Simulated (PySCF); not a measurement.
CH$_{3}$O$_{2}$, charge +1, singlet, geometry from GFN2-xTB.

The PySCF input:
```python
from pyscf import gto, scf, mp

mol = gto.M(
    atom='''
O     0.851809    0.788827    0.420931
C     0.516099   -0.173020   -0.103227
O    -0.998995   -0.451134   -0.171286
H     0.998297   -1.033837   -0.565574
H    -1.558831    0.301028    0.137339
H    -1.358567   -0.930619   -0.949564
''',
    basis='def2-tzvpd',
    charge=1,
    spin=0,
    verbose=4,
)

mf = scf.RHF(mol)
mf.kernel()

pt = mp.MP2(mf, frozen=3)
pt.kernel()
print('E(MP2) = %.10f' % pt.e_tot)
```

**Question.** What does this run give for the MP2 correlation energy, nuclear repulsion energy, SCF-reference HOMO-LUMO gap, total energy?

**Answer.** 
The MP2 correlation energy is -0.6224 Eh, the nuclear repulsion energy comes out as 75.6030 Eh and the SCF-reference HOMO-LUMO gap is 17.02 eV. The total energy is -189.7295 Eh.
